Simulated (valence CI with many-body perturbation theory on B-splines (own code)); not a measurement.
**Fr4+: calculated level list**

Method: relativistic CI+MBPT: five valence electrons over a frozen Dirac-Fock core [Xe] 4f14 5d10, radial functions for each j: 9 s, 9 p, 8 d, 6 f, 3 g, 1 h, with the one-electron correlation potential Σ1, the two-electron term Σ2, the three-electron term Σ3, Breit, model QED; selected CI, second order for the rest, scaled by the run's own slope (own B-spline code, finite nucleus).

No measured levels were compared; by estimate levels hold to about 250 cm⁻¹ or 0.2 % of their energy and the worst to 1 %, as in measured heavy ions of charge 2 to 7; those with d or f electrons hold less well. Core correlation moves these levels by up to 11000 cm⁻¹, and in measured spectra 5 to 20 % of such shifts remained as error; rates that hang on mixing are uncertain with them. Among the levels kept, up to 590 cm⁻¹ of a level comes from second order outside the variational space, and about a tenth of that is noise between levels of different J, which matters for small intervals.

Levels 1 to 45 of 52, with energies above the lowest level, (6s^2 6p1/2^2 6p3/2) J=3/2. "Leading %" is the weight of the configuration and term that name the level; weights of strongly mixed levels are sums over their largest components and can fall short. In the jj column 3d3/2^4 stands for four electrons in 3d with j = 3/2.

| No. | Configuration | Term | J | E (cm⁻¹) | Leading % | Second component | g | Leading jj |
| --- | --- | --- | --- | --- | --- | --- | --- | --- |
| 1 | 6s2.6p3 | 2P° | 3/2 | 0.0 | 38 | 37 % 6s2.6p3 4S° | 1.463 | 6s^2 6p1/2^2 6p3/2 (95 %) |
| 2 | 6s2.6p3 | 2D° | 3/2 | 38356 | 48 | 47 % 6s2.6p3 4S° | 1.394 | 6s^2 6p1/2 6p3/2^2 (95 %) |
| 3 | 6s2.6p3 | 2D° | 5/2 | 45723 | 96 |  | 1.200 | 6s^2 6p1/2 6p3/2^2 (96 %) |
| 4 | 6s2.6p3 | 2P° | 1/2 | 56570 | 96 |  | 0.665 | 6s^2 6p1/2 6p3/2^2 (96 %) |
| 5 | 6s2.6p3 | 2P° | 3/2 | 96123 | 56 | 26 % 6s2.6p3 2D° | 1.278 | 6s^2 6p3/2^3 (94 %) |
| 6 | 6s2.6p2.6d | 4F | 3/2 | 140110 | 37 | 21 % 6s2.6p2.6d 2D | 0.813 | 6s^2 6p1/2^2 6d3/2 (89 %) |
| 7 | 6s.6p4 | 4P | 5/2 | 142900 | 46 | 15 % 6s2.6p2.6d 4P | 1.439 | 6s 6p1/2^2 6p3/2^2 (55 %) |
| 8 | 6s.6p4 | 4P | 5/2 | 156100 | 25 | 22 % 6s2.6p2.6d 4F | 1.262 | 6s^2 6p1/2^2 6d5/2 (55 %) |
| 9 | 5f.6s2.6p2 | 4G° | 5/2 | 158680 | 40 | 22 % 5f.6s2.6p2 2F° | 0.822 | 5f5/2 6s^2 6p1/2^2 (93 %) |
| 10 | 6s2.6p2.7s | 4P | 1/2 | 160550 | 41 | 18 % 6s2.6p2.7s 2S | 2.105 | 6s^2 6p1/2^2 7s (74 %) |
| 11 | 5f.6s2.6p2 | 2F° | 7/2 | 163370 | 23 | 20 % 5f.6s2.6p2 4D° | 1.149 | 5f7/2 6s^2 6p1/2^2 (92 %) |
| 12 | 6s.6p4 | 4P | 3/2 | 165380 | 30 | 21 % 6s.6p4 2D | 1.186 | 6s 6p1/2^2 6p3/2^2 (55 %) |
| 13 | 6s.6p4 | 4P | 1/2 | 167250 | 36 | 26 % 6s.6p4 2S | 2.269 | 6s 6p1/2^2 6p3/2^2 (54 %) |
| 14 | 6s2.6p2.6d | 2F | 5/2 | 180800 | 46 | 43 % 6s2.6p2.6d 4F | 0.966 | 6s^2 6p1/2 6p3/2 6d3/2 (92 %) |
| 15 | 6s2.6p2.6d | 2P | 3/2 | 181360 | 27 | 26 % 6s2.6p2.6d 4F | 0.968 | 6s^2 6p1/2 6p3/2 6d3/2 (83 %) |
| 16 | 6s2.6p2.6d | 4D | 1/2 | 181780 | 70 | 17 % 6s2.6p2.6d 2P | 0.281 | 6s^2 6p1/2 6p3/2 6d3/2 (92 %) |
| 17 | 6s.6p4 | 4P | 3/2 | 183120 | 27 | 18 % 6s2.6p2.6d 4P | 1.420 | 6s^2 6p1/2 6p3/2 6d5/2 (56 %) |
| 18 | 6s2.6p2.6d | 4F | 7/2 | 185030 | 70 | 14 % 6s2.6p2.6d 4D | 1.221 | 6s^2 6p1/2 6p3/2 6d5/2 (68 %) |
| 19 | 6s2.6p2.6d | 2F | 7/2 | 186970 | 46 | 35 % 6s2.6p2.6d 4D | 1.204 | 6s^2 6p1/2 6p3/2 6d3/2 (52 %) |
| 20 | 6s2.6p2.6d | 2D | 5/2 | 188670 | 21 | 16 % 6s2.6p2.6d 2F | 1.176 | 6s^2 6p1/2 6p3/2 6d5/2 (75 %) |
| 21 | 6s2.6p2.6d | 2G | 9/2 | 191870 | 49 | 48 % 6s2.6p2.6d 4F | 1.221 | 6s^2 6p1/2 6p3/2 6d5/2 (94 %) |
| 22 | 5f.6s2.6p2 | 2G° | 7/2 | 194740 | 49 | 44 % 5f.6s2.6p2 4G° | 0.944 | 5f5/2 6s^2 6p1/2 6p3/2 (91 %) |
| 23 | 5f.6s2.6p2 | 4G° | 5/2 | 196070 | 40 | 36 % 5f.6s2.6p2 2D° | 0.937 | 5f5/2 6s^2 6p1/2 6p3/2 (91 %) |
| 24 | 6s2.6p2.6d | 4P | 5/2 | 196370 | 32 | 18 % 6s2.6p2.6d 2D | 1.341 | 6s^2 6p1/2 6p3/2 6d3/2 (49 %) |
| 25 | 6s2.6p2.6d | 2P | 1/2 | 197540 | 40 | 16 % 6s2.6p2.7s 2P | 1.024 | 6s^2 6p1/2 6p3/2 6d5/2 (30 %) |
| 26 | 6s2.6p2.7p | 4D° | 1/2 | 197890 | 42 | 37 % 6s2.6p2.7p 2P° | 0.672 | 6s^2 6p1/2^2 7p1/2 (95 %) |
| 27 | 5f.6s2.6p2 | 4G° | 9/2 | 198420 | 66 | 24 % 5f.6s2.6p2 4F° | 1.198 | 5f7/2 6s^2 6p1/2 6p3/2 (84 %) |
| 28 | 5f.6s2.6p2 | 4D° | 7/2 | 199650 | 50 | 28 % 5f.6s2.6p2 2G° | 1.195 | 5f7/2 6s^2 6p1/2 6p3/2 (76 %) |
| 29 | 5f.6s2.6p2 | 4F° | 3/2 | 199760 | 67 | 14 % 5f.6s2.6p2 2D° | 0.579 | 5f5/2 6s^2 6p1/2 6p3/2 (96 %) |
| 30 | 6s2.6p2.6d | 4D | 3/2 | 199790 | 28 | 19 % 6s2.6p2.6d 2D | 1.085 | 6s^2 6p1/2 6p3/2 6d5/2 (50 %) |
| 31 | 5f.6s2.6p2 | 2G° | 9/2 | 201100 | 51 | 25 % 5f.6s2.6p2 4F° | 1.147 | 5f5/2 6s^2 6p1/2 6p3/2 (49 %) |
| 32 | 6s2.6p2.6d | 4P | 3/2 | 201800 | 24 | 18 % 6s2.6p2.7s 4P | 1.449 | 6s^2 6p1/2 6p3/2 6d3/2 (47 %) |
| 33 | 5f.6s2.6p2 | 4D° | 5/2 | 202180 | 34 | 32 % 5f.6s2.6p2 2D° | 1.187 | 5f7/2 6s^2 6p1/2 6p3/2 (89 %) |
| 34 | 6s2.6p2.7s | 4P | 3/2 | 202710 | 64 | 10 % 6s2.6p2.7s 2P | 1.569 | 6s^2 6p1/2 6p3/2 7s (73 %) |
| 35 | 6s2.6p2.6d | 2G | 7/2 | 204400 | 40 | 39 % 6s2.6p2.6d 2F | 1.067 | 6s^2 6p1/2 6p3/2 6d5/2 (74 %) |
| 36 | 6s2.6p2.6d | 4P | 1/2 | 205000 | 36 | 22 % 6s2.6p2.6d 2S | 2.036 | 6s^2 6p1/2 6p3/2 6d3/2 (57 %) |
| 37 | 6s2.6p2.6d | 2F | 5/2 | 205540 | 36 | 24 % 6s2.6p2.6d 2D | 1.127 | 6s^2 6p1/2 6p3/2 6d5/2 (40 %) |
| 38 | 5f.6s2.6p2 | 4G° | 11/2 | 205670 | 52 | 44 % 5f.6s2.6p2 2H° | 1.188 | 5f7/2 6s^2 6p1/2 6p3/2 (92 %) |
| 39 | 5f.6s2.6p2 | 2F° | 7/2 | 206820 | 54 | 34 % 5f.6s2.6p2 4F° | 1.159 | 5f7/2 6s^2 6p1/2 6p3/2 (80 %) |
| 40 | 5f.6s2.6p2 | 2F° | 5/2 | 207270 | 40 | 22 % 5f.6s2.6p2 4D° | 1.062 | 5f5/2 6s^2 6p1/2 6p3/2 (89 %) |
| 41 | 6s2.6p2.7s | 2D | 5/2 | 208160 | 48 | 39 % 6s2.6p2.7s 4P | 1.371 | 6s^2 6p1/2 6p3/2 7s (85 %) |
| 42 | 6s2.6p2.7s | 2D | 3/2 | 208480 | 19 | 19 % 6s2.6p2.6d 2P | 1.092 | 6s^2 6p1/2 6p3/2 7s (30 %) |
| 43 | 5f.6s2.6p2 | 4D° | 3/2 | 209740 | 48 | 26 % 5f.6s2.6p2 2D° | 1.074 | 5f5/2 6s^2 6p1/2 6p3/2 (78 %) |
| 44 | 6s2.6p2.7s | 2P | 1/2 | 210300 | 38 | 13 % 6s2.6p2.7s 4P | 1.292 | 6s^2 6p1/2 6p3/2 7s (51 %) |
| 45 | 6s2.6p2.7p | 4D° | 3/2 | 211750 | 19 | 17 % 6s2.6p2.7p 2P° | 1.242 | 6s^2 6p1/2^2 7p3/2 (73 %) |

Where two levels of one J and parity lie close, their mixing, g and order are uncertain.

The ionisation energy to 6s2.6p2 3P_0 of the next ion comes out as 51.014 eV (NIST: 50 ± 1.9 eV (theoretical)). All 52 levels together are meant to be complete up to 220230 cm⁻¹.

The run behind this took 14 min (wall time) on one thread of Intel Xeon at 2.3 GHz. The host was shared, so the time is rough.
